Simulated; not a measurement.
A CCSD(T) single point on CH4ClGaS, SMILES `C[S][GaH][Cl]`.

```yaml
crystal:
  periodic: [false, false, false]
  atoms:
    - {symbol: C, position_ang: [-0.217929, 1.338235, -0.337624]}
    - {symbol: S, position_ang: [0.751847, 0.542659, 0.978520]}
    - {symbol: Ga, position_ang: [0.452562, -1.584076, 0.637193]}
    - {symbol: Cl, position_ang: [-0.859400, -2.119070, -0.981895]}
    - {symbol: H, position_ang: [-0.980958, 0.669349, -0.730597]}
    - {symbol: H, position_ang: [-0.693054, 2.217443, 0.095506]}
    - {symbol: H, position_ang: [0.446713, 1.645407, -1.143516]}
    - {symbol: H, position_ang: [1.100228, -2.709938, 1.482414]}
basis:
  gaussian: {orbitals: def2-SVP}
correlation: {method: ccsd_t}
```

```sh
$ dft run in.yaml --threads 4 --pin off --events-out ev --progress --plain
```

Log, shortened:

```
Functional definition: HF
994 factors; integrals over basis functions are off by at most 1.1e-3 eV
mean field evaluation 1: about -76735.1507 eV, gradient 2.1e1 eV
mean field evaluation 2: about -76735.1548 eV, gradient 2.1e1 eV
mean field evaluation 4: about -76736.6324 eV, gradient 3.1e0 eV
mean field evaluation 8: about -76736.6565 eV, gradient 1.1e-4 eV
mean field -76736.65650422 eV, -2820.0201125560 hartree, gradient 3.0e-6 eV, S^2 0.000000; 0 other end points of the search recorded, 0 dependent functions left out
20 core orbitals not correlated: weight in the atoms' cores, before any rotation towards them, 1.000 or more for the frozen orbitals, at most 0.000 for the correlated occupied ones
reference -76736.65650422 eV, -2820.0201125560 hartree; 17, 17 occupied and 65, 65 virtual orbitals, 994 factors
second order -16.77856323 eV of doubles, -0.00000000 eV of singles
cycle   1  -17.13772916 eV  change   -3.6e-1 eV  update   1.0e-1
cycle   2  -17.65525016 eV  change   -5.2e-1 eV  update   3.1e-2
cycle   3  -17.73909534 eV  change   -8.4e-2 eV  update   1.5e-2
cycle   4  -17.73456369 eV  change    4.5e-3 eV  update   3.9e-3
cycle   5  -17.73280487 eV  change    1.8e-3 eV  update   1.5e-3
cycle   6  -17.73244080 eV  change    3.6e-4 eV  update   5.6e-4
cycle   7  -17.73230031 eV  change    1.4e-4 eV  update   1.8e-4
cycle   8  -17.73234772 eV  change   -4.7e-5 eV  update   6.5e-5
cycle   9  -17.73234880 eV  change   -1.1e-6 eV  update   2.1e-5
perturbative correction -0.53623291 eV, -0.0197061960 hartree
Total energy: -76754.92508593 eV, -2820.6914705509 hartree
```

It took 4.4 s on 4 threads of a server CPU on a shared host, with 0.38 GiB of host memory at the peak.

Correlation energy per correlated electron: -0.537 eV. T1 diagnostic: 0.0119.
